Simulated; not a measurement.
Results of a calculation; reference values are marked as such.
Db1.25+, 103.75 electrons, occupied as [Rn] 5f14 6d(up 1.5, down 1.5) 7s(up 0.75, down 0) (fractional occupations, a model configuration). Level of theory: scalar-relativistic Kohn-Sham, r2SCAN, spin-polarised, spherical densities, finite nucleus; meta-GGA in the generalised Kohn-Sham scheme; Fermi nuclear charge, rms radius 5.96 fm (estimated from 0.836 A^(1/3) + 0.57 fm) (a radial shooting solver on a logarithmic mesh with Libxc functionals).

X-ray form factor f0, the Fourier transform of the density (f0(0) = 103.75):

sin(theta)/lambda (1/angstrom),f0 (electrons)
0.05,102.558
0.1,99.372
0.15,95.009
0.2,90.167
0.25,85.244
0.3,80.441
0.4,71.602
0.5,64.066
0.6,57.801
0.8,48.219
1,41.323
1.25,34.977
1.5,30.001
2,22.153

Time and hardware: the run behind this took 0.44 s of wall time on one thread (processor not recorded).
